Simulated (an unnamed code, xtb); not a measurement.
Molecule: CuCl, charge 0, multiplicity 1. SMILES: [Cl][Cu]

Atoms: Cu1, Cl2. Bonds: Cu1-Cl2.

Optimised bond lengths (Å) and angles (degrees) at several levels: GFN1-xTB with xtb; HF/def2-TZVP with the unnamed code; PBE/def2-TZVP with the unnamed code.

```json
[
 {"coordinate": "Cu1-Cl2", "GFN1-xTB": "2.041", "HF/def2-TZVP": "2.178", "PBE/def2-TZVP": "2.067"}
]
```
